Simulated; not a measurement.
Bk83+, 14 electrons, occupied as [Ne] 3s2 3p2. Method: scalar-relativistic Kohn-Sham, TASK exchange with Perdew-Wang LDA correlation, spin-polarised, spherical densities, finite nucleus; open shells are filled with parallel spins first (spin-orbit coupling, left out, can overturn this in heavy ions); meta-GGA in the generalised Kohn-Sham scheme; Fermi nuclear charge, rms radius 5.82 fm (estimated from 0.836 A^(1/3) + 0.57 fm); computed with a radial shooting solver on a logarithmic mesh with Libxc functionals.

Normalised radial functions P(r) = r R(r), r in bohr:

| r | 2p up |
|---|---|
| 0.001499 | 0.0925 |
| 0.00186 | 0.1297 |
| 0.002309 | 0.1817 |
| 0.002842 | 0.2507 |
| 0.003528 | 0.3488 |
| 0.004378 | 0.4829 |
| 0.00539 | 0.6562 |
| 0.00669 | 0.8939 |
| 0.008303 | 1.2029 |
| 0.01022 | 1.5769 |
| 0.01269 | 2.0470 |
| 0.01575 | 2.5894 |
| 0.01939 | 3.1488 |
| 0.02406 | 3.7062 |
| 0.02986 | 4.1453 |
| 0.03677 | 4.3487 |
| 0.04563 | 4.2316 |
| 0.05664 | 3.7363 |
| 0.06973 | 2.9593 |
| 0.08654 | 2.0097 |
| 0.1074 | 1.1386 |
| 0.1322 | 0.5327 |
| 0.1641 | 0.1839 |
| 0.2037 | 0.0451 |
| 0.2508 | 0.0078 |
| 0.3113 | 0.0007 |
| 0.3863 | 0.0000 |

2p up: eigenvalue -28534 eV, 0 radial nodes, <r> = 0.0493 bohr, 90 % of the charge inside 0.0806 bohr.

Empty levels of this run are not shown, since the potential may be unsettled where no density lies.

The calculation behind this took 0.12 s of wall time on one thread (processor not recorded).
